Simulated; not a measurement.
Reactions of C$_{3}$H$_{7}$B$_{2}$F, SMILES `C=CBB(C)F`.

Gas-phase electronic energies from the program, PBE0-D4/def2-TZVP geometries. CBS: MP2 limit from def2 TZ/QZ plus the TZ coupled-cluster correction, frozen cores. This one scheme is used for every species. DFT in def2-TZVPP. B3LYP here is the variant with VWN-RPA as its local correlation; programs differ in this. For Ge outer-core shells are correlated without core-valence functions, which leaves a few kJ/mol of doubt a bond. Scalar relativity is left out up to krypton. Each species was taken in one conformer, which may not be the lowest.

| reaction | B3LYP-D4 (kcal/mol) | CCSD(T)/CBS(def2) (kcal/mol) |
| --- | --- | --- |
| `C=CBB(C)F` + `BN(C)[SiH2][SiH3]` → `C=CB[SiH2][SiH3]` + `BN(C)B(C)F` | -17.6 | -17.9 |
| `C=CBB(C)F` + `BNC` → `BN(C)B(C)F` + `BC=C` | -26.9 | -28.1 |
| `C=CBB(C)F` + `CC` → `CCB(C)F` + `BC=C` | -6.4 | -7.2 |
| `C=CBB(C)F` + `COC(C)=O` → `BB(C)F` + `C=CCOC(C)=O` | 12.6 | 11.9 |
| `C=CBB(C)F` + `C=CCN[SiH3]` → `C=CCN([SiH3])C=C` + `BB(C)F` | 11.6 | 12.6 |
| `C=CBB(C)F` + `[Cl][GeH3]` → `C=CBCl` + `C[B](F)[GeH3]` | -10.3 | -11.4 |
| `C=CBB(C)F` + `[AlH2][CH2][SiH3]` → `C=CBC[SiH3]` + `C[B](F)[AlH2]` | 2.8 | 3.0 |
| `C=CBB(C)F` + SiH₄ → `CB(F)[SiH3]` + `BC=C` | 0.7 | 0.5 |
| `C=CBB(C)F` + `[AlH2][SiH3]` → `BC=C` + `CB(F)[SiH2][AlH2]` | -2.4 | -2.5 |
| `C=CBB(C)F` + `N=C[SiH3]` → `CB(F)BC=N` + `C=C[SiH3]` | 1.8 | 2.0 |

Largest T1 diagnostic: 0.015, for `CB(F)BC=N`.

Wall-clock times of runs on species here (5 to 18 atoms): PBE0-D4/def2-TZVPP single point (26 runs), 0.45 to 7.5 s each on 2 to 4 threads, plus one NVIDIA H100 GPU for 2 of the runs; PBE0-D4/def2-TZVP vibrational analysis (19 runs), 9 s to 4.5 min each on 2 to 4 threads. They ran on various AMD EPYC, Arm Neoverse and Intel Xeon processors (where recorded). Some hosts and some GPUs were shared with other jobs. The program was a development build.
